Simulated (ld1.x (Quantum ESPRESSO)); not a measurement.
# manganese (Mn): ultrasoft pseudisation with PBE, scalar-relativistic reference atom.

ld1.x (Quantum ESPRESSO) 7.5 input, shortened:

```
&input
   title='Mn', zed=25., rel=1, dft='PBE', iswitch=3,
   config='[Ar] 3d5.5 4s1.5 4p0'
 /
 &inputp
   pseudotype=3, tm=.true., lloc=-1, rcloc=3.35,
   nlcc=.true., rcore=1.90
 /
6
4S  1  0   1.50   0.00  2.60  2.95  0.0
4S  1  0   0.00   1.10  2.60  2.95  0.0
4P  2  1   0.00   0.00  3.70  4.55  0.0
4P  2  1   0.00   2.15  3.70  4.55  0.0
3D  3  2   5.50   0.00  1.70  1.85  0.0
3D  3  2   0.00   2.05  1.70  1.85  0.0
 &test
   configts(1)='3d5.5 4s1.5 4p0'
 /
```

All-electron outer shells of the reference configuration (PBE, scalar-relativistic, ld1.x):

```
shell  level (eV)  outermost node (bohr)  outermost maximum (bohr)
   3s      -83.54                   0.34                      0.74
   3p      -52.34                   0.31                      0.75
   3d       -4.89                      –                      0.77
   4s       -4.58                   1.06                      2.57
   4p       -1.13                   1.17                      3.60
```

What the tests gave:

* Configuration tests: test run stopped at test 5 of 7 (negative rho)
* Lowest eigenvalue of the overlap operator: 0.12 (d channel)

A Bessel basis up to 400 Ry misses an occupied level by 0.42 Ry, so cutoffs and ghosts were not judged.

Generation and tests took about 4.1 s on one core of a shared server CPU.
